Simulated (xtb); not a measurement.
Intended: lutetium atom (Lu), doublet (GFN-xTB shapes and energies of metal compounds can be far from the true ones), GFN2-xTB with ALPB(water) in xtb.

Here is a job for xtb.
```
$ xtb mol.xyz --gfn 2 --chrg 0 --uhf 1 --alpb water --json

# file mol.xyz
2

Lu    0.00000000    0.00000000    0.00000000
```

It wrote (shortened):

```
########################################################################
[ERROR] Program stopped due to fatal error
-2- reading geometry input 'mol.xyz' failed
-1- Error: Atom number missmatch in xyz file
 --> mol.xyz:1:1
  |
1 | 2
  | ^ found 1 atoms in input
  |
########################################################################
```

**Question.** Find the mistake and give the fix.

**Answer.** The first line of the XYZ file counts one atom too many. The program stops before any SCF cycle: `-1- Error: Atom number missmatch in xyz file`. Mend: give the true count.
```diff
 # file mol.xyz
-2
+1
```
The mended run converges to -0.81861 Eh.
